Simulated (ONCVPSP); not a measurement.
## Building the ONCV potential for strontium (LDA (Perdew-Wang 92), scalar-relativistic).

```
Element                 : Sr (Z = 38)
Generator               : ONCVPSP 4.0.1
Type                    : optimised norm-conserving Vanderbilt (ONCV)
Functional              : LDA (Perdew-Wang 92)
Relativity              : scalar-relativistic
Frozen core             : [Ar] 3d10
Valence charge          : 10
Reference configuration : 4s2 4p6 5s2
Partial waves           : 4s+5s: rc 1.80 bohr, ncon 5, nbas 7, qcut 5.8 1/bohr, 2 projectors; 4p: rc 1.60 bohr, ncon 4, nbas 8, qcut 6.2 1/bohr, 3 projectors, debl 2.3 Ha; d scattering state at 0.16 Ha: rc 1.55 bohr, ncon 4, nbas 7, qcut 5.5 1/bohr, 2 projectors, debl 1.9 Ha; f scattering state at 0.05 Ha: rc 1.95 bohr, ncon 4, nbas 7, qcut 5.5 1/bohr, 3 projectors, debl 3.5 Ha
Local potential         : polynomial inside 1.35 bohr (lpopt 4, dvloc0 0 Ha)
Core correction         : Teter function, fcfact 3.25, rcfact 1.05
```

All-electron outer shells of the reference configuration (LDA (PZ), scalar-relativistic, ld1.x):

```tsv
shell	level (eV)	outermost node (bohr)	outermost maximum (bohr)
4s	-40.91	0.59	1.19
4p	-22.85	0.61	1.32
5s	-3.64	1.65	3.62
```

**Question.** Is a potential produced?

**Answer.** No. ONCVPSP 4.0.1 stopped with "test_data: must have ncon+3 <= nbas <= ncon+5, l= 0": the input breaks a rule of the program on the basis size: nbas must lie between ncon + 3 and ncon + 5.

The ONCVPSP run behind this lasted 0.01 s of wall time on one thread (processor not recorded).
